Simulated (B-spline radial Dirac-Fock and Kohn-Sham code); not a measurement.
Rf³⁺: non-radiative channels of the 4f5/2 vacancy

System: the Rf³⁺ ion, configuration 1s2 2s2 2p6 3s2 3p6 3d10 4s2 4p6 4d10 4f14 5s2 5p6 5d10 5f14 6s2 6p6 7s1 (predicted ground configuration).

Input file task.json (cfg lists n, l and occupation; rrms is the nuclear radius in fm):

```json
{"items": [{
  "Z": 104,
  "q": 3,
  "cfg": [[1, 0, 2], [2, 0, 2], [2, 1, 6], [3, 0, 2], [3, 1, 6], [3, 2, 10], [4, 0, 2], [4, 1, 6], [4, 2, 10], [4, 3, 14], [5, 0, 2], [5, 1, 6], [5, 2, 10], [5, 3, 14], [6, 0, 2], [6, 1, 6], [7, 0, 1]],
  "A": 267,
  "rrms": 5.9532,
  "do": ["binding", "quiet", "decay"],
  "holes": ["K", "L1", "L2", "L3", "M1", "M2", "M3", "M4", "M5", "N1", "N2", "N3", "N4", "N5", "N6", "N7"]
}]}
```

Launch: `python xray_run.py task.json out`

Calculated with an atomic code on a B-spline grid, using a relativistic independent-particle model: LDA orbitals of the hole state, radiative multipoles to third order, Auger rates from the Coulomb interaction with a continuum orbital, Dirac-Fock energies. Kinetic energies are configuration averages from the vacuum level; the two-hole energies are estimated from single-hole states.

```csv
transition,kinetic energy (eV),width (meV),share (%)
N6-O2O4,13.62,13.3,1.2
N6-O2O5,29.49,39.8,3.6
N6-O1O6,94.54,86.3,7.8
N6-O1O7,97.66,21.4,1.9
N6-O2P1,–,6.58,0.6
N6-O3O4,136.1,41.8,3.8
N6-O3O5,156.3,27.7,2.5
N6-O2P2,160.2,3.62,0.3
N6-O2P3,183.7,5.42,0.5
N6-O2O6,188.1,81.1,7.3
N6-O2O7,190.5,16.8,1.5
N6-O4O4,273.4,3.71,0.3
N6-O4O5,291.6,10.7,1.0
N6-O3O6,312.1,121,10.9
N6-O3O7,315.6,6.53,0.6
N6-O4O6,450.8,107,9.7
N6-O4O7,452.1,9.73,0.9
N6-O5O6,467.7,162,14.6
N6-O5O7,471.9,3.88,0.4
N6-O6P1,–,14.7,1.3
N6-O6P2,595.9,13.7,1.2
N6-O6P3,619.2,18.2,1.6
N6-O6O6,625.0,101,9.1
N6-O6O7,627.5,166,14.9
```

A dash stands for an energy that rests on an unreliable hole state.

The listed channels hold 98 % of the non-radiative rate. Summed by principal shells, of 1.11 eV in all: NOO 92.4 %, NOP 7.3 %.
